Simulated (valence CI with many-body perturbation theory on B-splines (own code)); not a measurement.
Results of a calculation; reference values are marked as such.
## Level structure of Ds⁹⁶⁺

Method: configuration interaction combined with many-body perturbation theory (CI+MBPT): four valence electrons over a frozen Dirac-Fock core [Ne], radial functions for each j: 11 s, 11 p, 10 d, 8 f, 5 g, 2 h, with the one-electron correlation potential Σ1 (screened to all orders), the two-electron term Σ2, the three-electron term Σ3, Breit, model QED; selected single and double excitations, second order for the rest, scaled by the run's own slope (own B-spline code, finite nucleus).

The last digits are not significant, and no measured levels were compared; by estimate large intervals hold to a few tenths of a per cent, small ones and those within an open d or f shell to about a per cent. Among the levels kept, up to 720 cm⁻¹ of a level comes from second order outside the variational space, and about a tenth of that is noise between levels of different J, which matters for small intervals.

Levels 136 to 179 of 179, with energies above the lowest level, (3s^2 3p1/2^2) J=0. "Leading %" is the weight of the configuration and term that name the level; weights of strongly mixed levels are sums over their largest components and can fall short. In the jj column 3d3/2^4 stands for four electrons in 3d with j = 3/2.

| No. | Configuration | Term | J | E (eV) | Leading % | Second component | g | Leading jj |
| --- | --- | --- | --- | --- | --- | --- | --- | --- |
| 136 | 3s 3p2 3d | 3D | 2 | 8881.6 | 47 | 26 % 3s 3p2 3d 1D | 1.077 | 3s 3p3/2^2 3d3/2 (98 %) |
| 137 | 3s 3p2 3d | 3P | 0 | 8885.5 | 79 | 10 % 3s 3p2 3d 5D |  | 3s 3p3/2^2 3d3/2 (99 %) |
| 138 | 3s 3p2 3d | 3D | 1 | 8902.9 | 35 | 18 % 3s 3p2 3d 3P | 1.057 | 3s 3p3/2^2 3d3/2 (82 %) |
| 139 | 3s 3p2 3d | 3F | 2 | 8911.7 | 24 | 20 % 3p4 1D | 1.039 | 3s 3p3/2^2 3d3/2 (70 %) |
| 140 | 3s 3p2 4p | 3P° | 0 | 8958.6 | 54 | 38 % 3s 3p2 4p 5D° |  | 3s 3p1/2^2 4p1/2 (100 %) |
| 141 | 3s 3p2 4p | 3P° | 1 | 8958.8 | 33 | 19 % 3s 3p2 4p 5D° | 1.311 | 3s 3p1/2^2 4p1/2 (100 %) |
| 142 | 3p3 3d | 3F° | 2 | 9119.0 | 36 | 18 % 3p3 3d 3D° | 1.003 | 3p1/2 3p3/2^2 3d3/2 (79 %) |
| 143 | 3p3 3d | 5D° | 1 | 9128.4 | 38 | 30 % 3p3 3d 3D° | 1.017 | 3p1/2 3p3/2^2 3d3/2 (87 %) |
| 144 | 3p3 3d | 5D° | 0 | 9136.1 | 47 | 21 % 3p3 3d 3P° |  | 3p1/2 3p3/2^2 3d3/2 (84 %) |
| 145 | 3p3 3d | 3F° | 3 | 9144.1 | 32 | 29 % 3p3 3d 3G° | 1.023 | 3p1/2 3p3/2^2 3d3/2 (92 %) |
| 146 | 3p3 3d | 3G° | 4 | 9144.2 | 41 | 32 % 3p3 3d 1G° | 1.032 | 3p1/2 3p3/2^2 3d3/2 (82 %) |
| 147 | 3p3 3d | 5D° | 2 | 9166.6 | 17 | 14 % 3s 3p 3d2 5F° | 1.155 | 3s 3p3/2 3d3/2^2 (53 %) |
| 148 | 3s 3p 3d2 | 5D° | 1 | 9166.8 | 26 | 14 % 3s 3p 3d2 5F° | 1.122 | 3s 3p3/2 3d3/2^2 (69 %) |
| 149 | 3s 3p 3d2 | 5F° | 3 | 9176.3 | 13 | 12 % 3p3 3d 3D° | 1.129 | 3s 3p3/2 3d3/2^2 (57 %) |
| 150 | 3p3 3d | 3F° | 2 | 9180.1 | 61 | 16 % 3p3 3d 1D° | 0.782 | 3p1/2 3p3/2^2 3d3/2 (88 %) |
| 151 | 3s 3p 3d2 | 5D° | 0 | 9192.1 | 62 | 21 % 3s 3p 3d2 3P° |  | 3s 3p3/2 3d3/2^2 (84 %) |
| 152 | 3s 3p 3d2 | 5G° | 3 | 9204.6 | 14 | 11 % 3s 3p 3d2 3G° | 1.032 | 3s 3p3/2 3d3/2^2 (65 %) |
| 153 | 3s 3p 3d2 | 3F° | 4 | 9209.5 | 24 | 23 % 3s 3p 3d2 3G° | 1.111 | 3s 3p3/2 3d3/2^2 (82 %) |
| 154 | 3p3 3d | 3P° | 1 | 9212.9 | 15 | 15 % 3p3 3d 3S° | 1.058 | 3p1/2 3p3/2^2 3d3/2 (64 %) |
| 155 | 3s 3p 3d2 | 5F° | 2 | 9215.2 | 13 | 11 % 3p3 3d 3D° | 1.175 | 3s 3p3/2 3d3/2^2 (65 %) |
| 156 | 3p3 3d | 3D° | 1 | 9230.6 | 17 | 16 % 3p3 3d 3P° | 1.101 | 3p1/2 3p3/2^2 3d3/2 (67 %) |
| 157 | 3s 3p 3d2 | 3P° | 2 | 9254.2 | 24 | 12 % 3s 3p 3d2 5P° | 1.383 | 3s 3p3/2 3d3/2^2 (67 %) |
| 158 | 3s 3p2 3d | 5F | 5 | 9264.8 | 65 | 35 % 3s 3p2 3d 3G | 1.297 | 3s 3p3/2^2 3d5/2 (100 %) |
| 159 | 3s 3p2 3d | 3F | 4 | 9271.0 | 50 | 37 % 3s 3p2 3d 5D | 1.305 | 3s 3p3/2^2 3d5/2 (100 %) |
| 160 | 3s 3p 3d2 | 3F° | 2 | 9271.5 | 33 | 14 % 3s 3p 3d2 1D° | 0.905 | 3s 3p3/2 3d3/2^2 (81 %) |
| 161 | 3s 3p 3d2 | 3D° | 1 | 9272.1 | 23 | 10 % 3p3 3d 3D° | 0.826 | 3s 3p3/2 3d3/2^2 (74 %) |
| 162 | 3s 3p 3d2 | 3G° | 3 | 9280.3 | 29 | 12 % 3s 3p 3d2 1F° | 0.986 | 3s 3p3/2 3d3/2^2 (70 %) |
| 163 | 3s 3p2 3d | 3P | 0 | 9311.1 | 71 | 24 % 3s 3p2 3d 1S |  | 3s 3p3/2^2 3d5/2 (99 %) |
| 164 | 3s 3p2 3d | 3P | 1 | 9321.1 | 45 | 18 % 3s 3p2 3d 3S | 1.464 | 3s 3p3/2^2 3d5/2 (99 %) |
| 165 | 3s 3p2 3d | 3D | 3 | 9323.4 | 41 | 19 % 3s 3p2 3d 1F | 1.227 | 3s 3p3/2^2 3d5/2 (100 %) |
| 166 | 3s 3p 3d2 | 1P° | 1 | 9326.5 | 16 | 14 % 3s 3p 3d2 3D° | 1.048 | 3s 3p3/2 3d3/2^2 (74 %) |
| 167 | 3s 3p2 3d | 3P | 2 | 9349.4 | 35 | 28 % 3s 3p2 3d 3D | 1.317 | 3s 3p3/2^2 3d5/2 (99 %) |
| 168 | 3s 3p2 3d | 3D | 3 | 9350.6 | 73 | 6 % 3s 3p2 3d 3F | 1.278 | 3s 3p3/2^2 3d5/2 (100 %) |
| 169 | 3s 3p2 3d | 3F | 4 | 9358.5 | 60 | 17 % 3s 3p2 3d 1G | 1.158 | 3s 3p3/2^2 3d5/2 (100 %) |
| 170 | 3s 3p2 3d | 3D | 3 | 9371.7 | 50 | 17 % 3s 3p2 3d 1F | 1.245 | 3s 3p3/2^2 3d5/2 (99 %) |
| 171 | 3s 3p2 3d | 1D | 2 | 9376.6 | 45 | 29 % 3s 3p2 3d 3D | 1.057 | 3s 3p3/2^2 3d5/2 (99 %) |
| 172 | 3s 3p2 3d | 1P | 1 | 9395.7 | 36 | 28 % 3s 3p2 3d 3P | 1.022 | 3s 3p3/2^2 3d5/2 (99 %) |
| 173 | 3s 3p2 3d | 1D | 2 | 9414.6 | 32 | 26 % 3s 3p2 3d 3P | 1.109 | 3s 3p3/2^2 3d5/2 (99 %) |
| 174 | 3p2 3d2 | 3F | 2 | 9481.8 | 24 | 23 % 3p2 3d2 5G | 0.791 | 3p1/2 3p3/2 3d3/2^2 (95 %) |
| 175 | 3p2 3d2 | 5F | 1 | 9491.5 | 50 | 35 % 3p2 3d2 3D | 0.321 | 3p1/2 3p3/2 3d3/2^2 (98 %) |
| 176 | 3p2 3d2 | 3G | 3 | 9498.4 | 34 | 26 % 3p2 3d2 5G | 0.899 | 3p1/2 3p3/2 3d3/2^2 (99 %) |
| 177 | 3p2 3d2 | 3H | 4 | 9501.9 | 38 | 18 % 3p2 3d2 1G | 0.953 | 3p1/2 3p3/2 3d3/2^2 (99 %) |
| 178 | 3p2 3d2 | 3D | 2 | 9549.8 | 11 | 8 % 3p2 3d2 5D | 1.052 | 3p1/2 3p3/2 3d3/2^2 (76 %) |
| 179 | 3p2 3d2 | 3D | 1 | 9550.3 | 17 | 12 % 3p2 3d2 5D | 0.966 | 3p1/2 3p3/2 3d3/2^2 (75 %) |

Cost: the run behind this took 84 s (wall time) on one thread of Intel Xeon 6975P-C (Granite Rapids). The host was shared, so the time is rough.
